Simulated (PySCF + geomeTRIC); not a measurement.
Species: C₄H₄, SMILES `C=C=C=C` (charge 0, multiplicity 1).

Give a relaxed geometry from PySCF + geomeTRIC with PBE-D3(BJ)/def2-TZVP.

The end point of this relaxation is planar butatriene (the atoms follow the SMILES, hydrogens last).
Cartesian coordinates (Å) in one orientation:
```xyz
8

C      1.954     0.020     0.025
C      0.635     0.007    -0.033
C     -0.635    -0.006    -0.090
C     -1.954    -0.020    -0.148
H      2.489    -0.350     0.903
H      2.557     0.401    -0.803
H     -2.557    -0.402     0.680
H     -2.490     0.349    -1.026
```
